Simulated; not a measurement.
Valence configurations of Np3+ (all share [Rn]). Method: non-relativistic Kohn-Sham, PBE, spin-polarised, spherical densities, point nucleus; open shells are filled with parallel spins first (spin-orbit coupling, left out, can overturn this in heavy ions); relativity is left out, which matters for an element this heavy; computed with a radial shooting solver on a logarithmic mesh with Libxc functionals. Energies are relative to 5f4; eigenvalues in eV for spin up.

| valence | E (eV) | moment (Bohr magnetons) | e(5f) | e(6d) | e(7p) | e(7s) |
|---|---|---|---|---|---|---|
| 5f4 | 0.000 | 4 | -34.344 | - | - | - |
| 5f3.5 6d0.5 | 5.497 | 4 | -36.464 | -24.844 | - | - |
| 5f3.5 7s0.5 | 7.881 | 4 | -37.847 | - | - | -20.872 |
| 5f3.5 7p0.5 | 9.840 | 4 | -38.226 | - | -17.175 | - |
| 5f3 6d1 | 11.628 | 4 | -38.602 | -25.695 | - | - |
| 5f3 7s1 | 16.976 | 4 | -41.417 | - | - | -22.008 |
| 5f3 7p1 | 21.050 | 4 | -42.163 | - | -18.363 | - |
| 5f2 6d1 7s1 | 32.179 | 4 | -45.830 | -29.273 | - | -22.711 |
| 5f2.5 7p1.5 | 33.662 | 4 | -46.137 | - | -19.466 | - |
| 5f2 7s2 | 39.808 | 2 | -48.723 | - | - | -23.526 |

NIST lists [Rn] 5f4 as the ground configuration; this level of theory agrees among the configurations tried. The energies are those of spherical high-spin densities, not of single terms. Relativity is left out, which favours d and f over s occupation in heavy atoms.

Run times: 10 timed runs behind this took 0.35 to 0.37 s of wall time each (median 0.36 s), on one thread of Arm Neoverse N1. The hosts were shared with other jobs, which can slow a run.
